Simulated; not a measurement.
# Nudged elastic band run: C₂H₆O₂Si

Input file:

```yaml
crystal:
  periodic: [false, false, false]
  atoms:
    - { symbol: O, position_ang: [-0.331204, 0.342003, 2.222386] }
    - { symbol: C, position_ang: [0.727602, 0.599142, 1.72673] }
    - { symbol: O, position_ang: [1.18531, 0.117675, 0.572504] }
    - { symbol: C, position_ang: [0.32911, -0.786026, -0.134727] }
    - { symbol: Si, position_ang: [-0.793595, 0.135129, -1.366428] }
    - { symbol: H, position_ang: [1.490283, 1.278047, 2.161104] }
    - { symbol: H, position_ang: [0.993181, -1.481716, -0.668033] }
    - { symbol: H, position_ang: [-0.282894, -1.358311, 0.579979] }
    - { symbol: H, position_ang: [-1.604289, 1.158123, -0.647028] }
    - { symbol: H, position_ang: [0.040871, 0.806158, -2.406562] }
    - { symbol: H, position_ang: [-1.688974, -0.867325, -2.019425] }
basis:
  gaussian: { orbitals: def2-SVP }
hamiltonian:
  xc: pbe0
  dispersion: d4
neb:
  order_check: false
  images: 7
  f_tol: 0.05
  max_iterations: 60
  initial_path: idpp
  final_atoms:
    - { symbol: O, position_ang: [0.37692032, 1.62455355, 0.72169355] }
    - { symbol: C, position_ang: [0.94671374, 0.79179245, 1.37576421] }
    - { symbol: O, position_ang: [0.91553232, -0.50885682, 1.16160232] }
    - { symbol: C, position_ang: [0.14355506, -1.00697237, 0.0602631] }
    - { symbol: Si, position_ang: [-0.81827037, 0.18737, -1.08838243] }
    - { symbol: H, position_ang: [1.58063741, 1.0160597, 2.25657719] }
    - { symbol: H, position_ang: [0.83471881, -1.59458109, -0.56542966] }
    - { symbol: H, position_ang: [-0.57774178, -1.72493445, 0.48306092] }
    - { symbol: H, position_ang: [-1.42157027, -0.81506584, -2.03709681] }
    - { symbol: H, position_ang: [-1.95625023, 0.89128527, -0.43768342] }
    - { symbol: H, position_ang: [0.041156, 1.08224859, -1.90986898] }
```

Launched with:

```bash
$ dft run input.yaml --threads 2 --pin off --max-ram 3072MiB --backend cpu --events-out ev --progress --plain --runs-dir out
```

Output, in part (warnings, iteration lines, the closing report on the highest movable image, with atoms numbered from 0):

```
NEB end point (image 0): max|allowed force component| = 1.206e-2 eV/Å (the criterion of neb.relax_end_points is 1.000e-2)
NEB end point (image 8): max|allowed force component| = 1.099e-2 eV/Å (the criterion of neb.relax_end_points is 1.000e-2)
NEB iter   1: max|band force component| = 3.453e0 eV/Å  barrier→ = 0.7686 eV  barrier← = 0.8076 eV  Δτ_max = 0.2000 Å  (232 SCF iters)
NEB iter   2: max|band force component| = 3.449e0 eV/Å  barrier→ = 0.5324 eV  barrier← = 0.5715 eV  Δτ_max = 0.1010 Å  (223 SCF iters)
NEB iter   3: max|band force component| = 1.173e0 eV/Å  barrier→ = 0.2486 eV  barrier← = 0.2876 eV  Δτ_max = 0.0687 Å  (208 SCF iters)
NEB iter   4: max|band force component| = 8.933e-1 eV/Å  barrier→ = 0.1990 eV  barrier← = 0.2380 eV  Δτ_max = 0.1567 Å  (210 SCF iters)
NEB iter   5: max|band force component| = 5.266e-1 eV/Å  barrier→ = 0.1468 eV  barrier← = 0.1858 eV  Δτ_max = 0.1861 Å  (212 SCF iters)
NEB iter   6: max|band force component| = 5.355e-1 eV/Å  barrier→ = 0.0792 eV  barrier← = 0.1182 eV  Δτ_max = 0.0948 Å  (211 SCF iters)
NEB iter   7: max|band force component| = 4.288e-1 eV/Å  barrier→ = 0.0484 eV  barrier← = 0.0874 eV  CI = image 6  Δτ_max = 0.0947 Å  (205 SCF iters)
NEB iter   8: max|band force component| = 3.845e-1 eV/Å  barrier→ = 0.0494 eV  barrier← = 0.0885 eV  CI = image 6  Δτ_max = 0.0947 Å  (208 SCF iters)
NEB iter   9: max|band force component| = 4.136e-1 eV/Å  barrier→ = 0.0292 eV  barrier← = 0.0683 eV  CI = image 6  Δτ_max = 0.0953 Å  (206 SCF iters)
NEB iter  10: max|band force component| = 6.719e-1 eV/Å  barrier→ = 0.0258 eV  barrier← = 0.0649 eV  CI = image 6  Δτ_max = 0.0472 Å  (201 SCF iters)
NEB iter  11: max|band force component| = 5.061e-1 eV/Å  barrier→ = 0.0283 eV  barrier← = 0.0673 eV  CI = image 1  Δτ_max = 0.0473 Å  (208 SCF iters)
NEB iter  12: max|band force component| = 1.470e-1 eV/Å  barrier→ = 0.0235 eV  barrier← = 0.0626 eV  CI = image 4  Δτ_max = 0.0883 Å  (206 SCF iters)
NEB iter  13: max|band force component| = 1.515e-1 eV/Å  barrier→ = 0.0248 eV  barrier← = 0.0638 eV  CI = image 4  Δτ_max = 0.0443 Å  (206 SCF iters)
NEB iter  14: max|band force component| = 1.227e-1 eV/Å  barrier→ = 0.0256 eV  barrier← = 0.0646 eV  CI = image 4  Δτ_max = 0.0443 Å  (205 SCF iters)
NEB iter  15: max|band force component| = 6.872e-2 eV/Å  barrier→ = 0.0260 eV  barrier← = 0.0650 eV  CI = image 4  Δτ_max = 0.0443 Å  (205 SCF iters)
NEB iter  16: max|band force component| = 4.885e-2 eV/Å  barrier→ = 0.0262 eV  barrier← = 0.0652 eV  CI = image 4  Δτ_max = 0.0000 Å  (392 SCF iters)
Total energy: -14125.81621924 eV, -519.1141712349 hartree
Atom 0 at     0.455457     1.428075     1.434653 Å, force     0.002521    -0.002376    -0.002360 eV/Å
Atom 1 at     1.389702     0.820913     0.992358 Å, force    -0.008655     0.008750     0.017016 eV/Å
Atom 2 at     1.315319    -0.349185     0.367828 Å, force     0.010607    -0.000336    -0.015699 eV/Å
Atom 3 at     0.000501    -0.902628     0.250196 Å, force    -0.008687    -0.002645     0.002260 eV/Å
Atom 4 at    -1.082871    -0.009619    -1.055819 Å, force     0.005164    -0.003558    -0.002061 eV/Å
Atom 5 at     2.448466     1.147830     1.042658 Å, force     0.003033    -0.004267    -0.002792 eV/Å
Atom 6 at     0.151509    -1.955242    -0.025424 Å, force    -0.002364    -0.000675     0.003083 eV/Å
Atom 7 at    -0.503111    -0.867123     1.229607 Å, force     0.001211     0.005006    -0.000775 eV/Å
Atom 8 at    -2.487723     0.065981    -0.557727 Å, force    -0.001215    -0.001606    -0.000410 eV/Å
Atom 9 at    -0.554441     1.356112    -1.328380 Å, force    -0.002500    -0.000242     0.001185 eV/Å
Atom 10 at    -1.067407    -0.792214    -2.329450 Å, force     0.000885     0.001950     0.000553 eV/Å
Dipole moment:     0.119457    -0.314944    -0.101491 e Å
```

It converged. The profile has 3 maxima (images 1, 4, 6) with wells between them (images 2, 5): this band takes more than one step, which may be the mechanism or a detour left from its start path. A structure lower than the first end lies on the path between it and the top, so the climb from that side starts below the end, which may itself be a saddle point or a shallow side well. A vibrational analysis at the climbing image gives one clearly imaginary mode, 96i cm⁻¹: a first-order saddle point.

Final band (atoms are numbered from 1 in the order of the input):

| image | path coordinate (Å) | energy (kcal/mol) | dihedral H7–C4–Si5–H10 (°) |
| --- | --- | --- | --- |
| 0 | 0.00 | 0.0 | -55 |
| 1 | 1.02 | 0.4 | -74 |
| 2 | 2.04 | -0.4 | -76 |
| 3 | 3.05 | 0.0 | -109 |
| 4 | 4.06 | 0.6 | -139 |
| 5 | 5.17 | 0.0 | -170 |
| 6 | 6.27 | 0.4 | 164 |
| 7 | 7.37 | -0.5 | 149 |
| 8 | 8.48 | -0.9 | 170 |

The run took 4.7 min on 2 threads of Arm Neoverse V1, with other jobs on the host, peak memory 0.24 GiB.
